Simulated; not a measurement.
All-electron atom: Rh2+ in [Kr] 4d5 5p2 (not the ground configuration). All-electron calculation, non-relativistic Kohn-Sham, PBE, spin-polarised, spherical densities, point nucleus; open shells are filled with parallel spins first (spin-orbit coupling, left out, can overturn this in heavy ions); relativity is left out, which matters for an element this heavy. Program: a radial shooting solver on a logarithmic mesh with Libxc functionals.

Normalised radial functions P(r) = r R(r), r in bohr:

r	4s down	4d up	5p up
0.002291	0.0731	0.0000	0.0008
0.002625	0.0825	0.0000	0.0010
0.003031	0.0935	0.0000	0.0013
0.003501	0.1056	0.0000	0.0017
0.004043	0.1189	0.0001	0.0023
0.004669	0.1333	0.0001	0.0030
0.005393	0.1486	0.0001	0.0039
0.006228	0.1648	0.0002	0.0051
0.007192	0.1815	0.0003	0.0067
0.008306	0.1983	0.0004	0.0087
0.009593	0.2145	0.0006	0.0112
0.01099	0.2284	0.0009	0.0143
0.01269	0.2408	0.0014	0.0183
0.01466	0.2492	0.0021	0.0234
0.01693	0.2522	0.0031	0.0296
0.01955	0.2478	0.0046	0.0372
0.02258	0.2338	0.0067	0.0463
0.02608	0.2082	0.0099	0.0570
0.03012	0.1691	0.0144	0.0691
0.03478	0.1151	0.0207	0.0827
0.04017	0.0460	0.0296	0.0970
0.04639	-0.0368	0.0418	0.1113
0.05315	-0.1242	0.0573	0.1238
0.06138	-0.2202	0.0789	0.1341
0.07088	-0.3104	0.1069	0.1393
0.08186	-0.3821	0.1422	0.1368
0.09454	-0.4208	0.1853	0.1241
0.1092	-0.4120	0.2358	0.0990
0.1261	-0.3445	0.2920	0.0605
0.1456	-0.2145	0.3505	0.0094
0.1682	-0.0295	0.4058	-0.0507
0.1942	0.1890	0.4502	-0.1130
0.2225	0.3942	0.4736	-0.1652
0.257	0.5676	0.4688	-0.2028
0.2968	0.6505	0.4244	-0.2111
0.3428	0.6071	0.3338	-0.1821
0.3958	0.4245	0.1954	-0.1136
0.4572	0.1198	0.0147	-0.0120
0.528	-0.2585	-0.1955	0.1078
0.6097	-0.6407	-0.4158	0.2233
0.7042	-0.9532	-0.6233	0.3095
0.8132	-1.1388	-0.7934	0.3427
0.9392	-1.1712	-0.9042	0.3071
1.076	-1.0724	-0.9431	0.2081
1.243	-0.8736	-0.9146	0.0461
1.435	-0.6367	-0.8254	-0.1504
1.657	-0.4148	-0.6946	-0.3499
1.914	-0.2406	-0.5449	-0.5207
2.211	-0.1230	-0.3976	-0.6372
2.553	-0.0545	-0.2683	-0.6836
2.948	-0.0206	-0.1656	-0.6549
3.405	-0.0064	-0.0919	-0.5619
3.933	-0.0016	-0.0451	-0.4312
4.505	-0.0004	-0.0203	-0.3030
5.203	-0.0001	-0.0075	-0.1856
6.009	0.0000	-0.0023	-0.0989
6.94	0.0000	-0.0006	-0.0448
8.015	0.0000	-0.0001	-0.0169
9.256	0.0000	0.0000	-0.0052

4s down: eigenvalue -106.88 eV, 3 radial nodes at r = 0.0436, 0.172, 0.479 bohr, <r> = 0.993 bohr, 90 % of the charge inside 1.44 bohr. 4d up: eigenvalue -37.654 eV, 1 radial node at r = 0.462 bohr, <r> = 1.32 bohr, 90 % of the charge inside 2.04 bohr. 5p up: eigenvalue -18.153 eV, 3 radial nodes at r = 0.149, 0.464, 1.29 bohr, <r> = 2.89 bohr, 90 % of the charge inside 4.18 bohr.

The calculation behind this took 0.14 s (wall time) on one thread (processor not recorded).
